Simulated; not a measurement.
The numbers below are computed, except where a source is named.
The astatine ion At2+, configuration [Hg] 6p3.

Level of theory: Dirac Kohn-Sham, PBE, spin-unpolarised, spherical densities, finite nucleus; open shells are shared between the two j in proportion to 2j + 1; Fermi nuclear charge, rms radius 5.5391 fm (a radial shooting solver on a logarithmic mesh with Libxc functionals).

Energy parts (eV):
part                       energy
total                  -623642.59
kinetic                 735238.49
electron-nucleus      -1584316.76
Hartree                 236727.92
exchange-correlation    -11292.24

Orbitals (lengths in bohr, moments of r in powers of bohr; <r^-3> diverges for s and p1/2):
orbital  occ.  eigenvalue (eV)   <1/r>  <r^-3>  small-component weight
1s1/2       2        -95690.59   107.1       -                1.06e-01
2s1/2       2        -17348.38   26.67       -                2.46e-02
2p1/2       2        -16693.08   26.64       -                2.48e-02
2p3/2       4        -14093.37   20.80   26570                2.15e-02
3s1/2       2        -4246.680   9.767       -                8.34e-03
3p1/2       2        -3947.774   9.680       -                8.30e-03
3p3/2       4        -3361.736   8.149    6370                7.36e-03
3d3/2       4        -2871.841   8.051    1123                7.25e-03
3d5/2       6        -2748.591   7.719   901.5                7.00e-03
4s1/2       2        -1014.666   4.162       -                2.92e-03
4p1/2       2        -883.1112   4.054       -                2.82e-03
4p3/2       4        -736.7642   3.526    1601                2.46e-03
4d3/2       4        -522.7313   3.335   258.9                2.26e-03
4d5/2       6        -495.4356   3.218   202.8                2.17e-03
4f5/2       6        -216.5586   2.906   46.53                1.81e-03
4f7/2       8        -210.0638   2.862   43.94                1.78e-03
5s1/2       2        -204.7651   1.769       -                8.35e-04
5p1/2       2        -157.7160   1.652       -                7.46e-04
5p3/2       4        -127.9035   1.458   322.6                6.30e-04
5d3/2       4         -60.8128   1.200   38.21                4.44e-04
5d5/2       6         -56.8744   1.157   29.32                4.18e-04
6s1/2       2         -37.0867  0.6885       -                1.63e-04
6p1/2       1         -25.8294  0.5888       -                1.20e-04
6p3/2       2         -22.0531  0.5217   40.10                9.70e-05

The highest occupied level is 6p3/2 at -22.053 eV. Summed over all electrons, <r^2> = 54.45 bohr^2, which gives a Langevin (diamagnetic) susceptibility term of -43.1 x 10^-6 cm^3/mol. The electron density at the nucleus is 3.504e+06 e/bohr^3.

Time and hardware: the calculation behind this took 0.19 s of wall time on one thread (processor not recorded).
